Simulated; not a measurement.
Results of a calculation; reference values are marked as such.
All-electron atom: Dy II in [Xe] 4f10 6s1.

Level of theory: scalar-relativistic Kohn-Sham, BLYP, spin-polarised, spherical densities, finite nucleus; open shells are filled with parallel spins first (spin-orbit coupling, left out, can overturn this in heavy ions); Fermi nuclear charge, rms radius 5.2218 fm (a radial shooting solver on a logarithmic mesh with Libxc functionals).

Energy parts (eV):
part                      energy
total                 -330806.19
kinetic                356842.00
electron-nucleus      -809074.52
Hartree                128604.71
exchange-correlation    -7178.37

Orbitals (lengths in bohr, moments of r in powers of bohr; r(max) is where P^2 peaks; r(90%) holds 90 % of the orbital's charge):
orbital  occ.  eigenvalue (eV)  r(90%)   r(max)      <r>      <r^2>
1s up       1        -53662.90  0.0382  0.01338  0.02112  0.0006094
1s down     1        -53662.89  0.0382  0.01338  0.02112  0.0006094
2s up       1        -8941.530   0.139  0.07604  0.08977   0.009520
2s down     1        -8941.488   0.139  0.07604  0.08977   0.009520
2p up       3        -7935.680   0.129  0.06168  0.07945   0.007706
2p down     3        -7935.648   0.129  0.06168  0.07945   0.007706
3s up       1        -1995.378   0.344   0.2155   0.2346    0.06289
3s down     1        -1993.828   0.344   0.2154   0.2345    0.06283
3p up       3        -1686.528   0.349   0.2117   0.2335    0.06317
3p down     3        -1684.984   0.349   0.2116   0.2333    0.06310
3d up       5        -1288.861   0.330   0.1729   0.2122    0.05287
3d down     5        -1287.676   0.330   0.1729   0.2120    0.05278
4s up       1        -400.7733   0.761   0.4940   0.5299     0.3170
4s down     1        -397.2822   0.761   0.4939   0.5300     0.3171
4p up       3        -299.0734   0.817   0.5159   0.5616     0.3589
4p down     3        -295.6283   0.817   0.5159   0.5618     0.3591
4d up       5        -160.5423   0.917   0.5344   0.6096     0.4315
4d down     5        -157.1616   0.918   0.5344   0.6104     0.4327
4f up       7         -10.5434    1.51   0.5380   0.8616      1.016
4f down     3          -7.6305    1.61   0.5399   0.9042      1.160
5s up       1         -55.9209    1.87    1.154    1.296      1.893
5s down     1         -54.2005    1.89    1.161    1.307      1.926
5p up       3         -32.1533    2.27    1.318    1.538      2.699
5p down     3         -30.8648    2.30    1.330    1.556      2.760
6s up       1          -9.1812    5.31    3.212    3.659      15.04
6s down     0          -8.5029    5.40    3.230    3.708      15.49

The highest occupied level is 4f down at -7.630 eV. The configuration is held as typed, so some empty levels lie below it. For comparison, the ionisation energy in NIST's Atomic Spectra Database is 11.65 eV (semi-empirical). In exact Kohn-Sham theory the highest level is minus the ionisation energy, but local and semilocal functionals leave it too shallow, through self-interaction and a potential that decays too fast; potentials with the right tail come closer. Spin moment in Bohr magnetons: 5. The spin density at the nucleus is 37.66 e/bohr^3 (1s 0.13, 2s -0.65, 3s -10.29, 4s 2.04, 5s 9.45, 6s 36.98).

Time and hardware: the run behind this needed 0.39 s of wall time on one thread of Arm Neoverse N1. The host was shared with other jobs.
